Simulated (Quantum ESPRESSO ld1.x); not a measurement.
All-electron atom: Np XVII in [Xe] 4f14 5d9. All-electron calculation, Dirac Kohn-Sham, LDA (Slater exchange, Perdew-Zunger correlation), spin-unpolarised, spherical densities, point nucleus; open shells are shared between the two j in proportion to 2j + 1. Program: ld1.x of Quantum ESPRESSO 7.5.

Unscreened Slater integrals over Kohn-Sham orbitals (eV). Large and small components are both included.

\begin{tabular}{lr}
integral & value \\ \hline
F0(5d5/2,5d5/2) & 29.839 \\
F2(5d5/2,5d5/2) & 15.923 \\
F4(5d5/2,5d5/2) & 10.946 \\
F0(5d5/2,5d3/2) & 30.220 \\
F2(5d5/2,5d3/2) & 16.099 \\
G2(5d5/2,5d3/2) & 16.047 \\
G4(5d5/2,5d3/2) & 11.033 \\
F0(5d5/2,5p3/2) & 31.332 \\
F2(5d5/2,5p3/2) & 16.612 \\
G1(5d5/2,5p3/2) & 20.939 \\
G3(5d5/2,5p3/2) & 13.300 \\
F0(5d5/2,5p1/2) & 32.570 \\
G3(5d5/2,5p1/2) & 12.304 \\
F0(5d5/2,5s1/2) & 32.949 \\
G2(5d5/2,5s1/2) & 14.553 \\
F0(5d3/2,5d3/2) & 30.623 \\
F2(5d3/2,5d3/2) & 16.317 \\
F0(5d3/2,5p3/2) & 31.797 \\
F2(5d3/2,5p3/2) & 16.939 \\
G1(5d3/2,5p3/2) & 21.493 \\
G3(5d3/2,5p3/2) & 13.666 \\
F0(5d3/2,5p1/2) & 33.121 \\
G1(5d3/2,5p1/2) & 20.507 \\
F0(5d3/2,5s1/2) & 33.526 \\
G2(5d3/2,5s1/2) & 15.515 \\
F0(5p3/2,5p3/2) & 33.159 \\
F2(5p3/2,5p3/2) & 17.909 \\
F0(5p3/2,5p1/2) & 34.723 \\
G2(5p3/2,5p1/2) & 17.673 \\
F0(5p3/2,5s1/2) & 35.203 \\
G1(5p3/2,5s1/2) & 22.549 \\
F0(5p1/2,5p1/2) & 36.673 \\
F0(5p1/2,5s1/2) & 37.268 \\
G1(5p1/2,5s1/2) & 25.786 \\
F0(5s1/2,5s1/2) & 37.904 \\
\end{tabular}

Time and hardware: the run behind this took 0.88 s on one thread (processor not recorded).
